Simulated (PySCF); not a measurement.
Level of theory: PBE-D3(BJ)/def2-TZVP // B3LYP-D3(BJ)/def2-SVP (PySCF 2.14.0). All species are isolated molecules in the gas phase. 

Reference species (SMILES): `O=c1cc[nH]cc1` (neutral, multiplicity 1).

```json
{
 "S1 oscillator strength": "0.000",
 "LUMO": "-1.51 eV"
}
```

Changed species: `C1C(C=CN=C1)=O`.

Problem. What does the change do to the S1 oscillator strength and LUMO?

Solution. the S1 oscillator strength hardly moves; the LUMO decreases by 1.88 eV, to -3.39 eV.
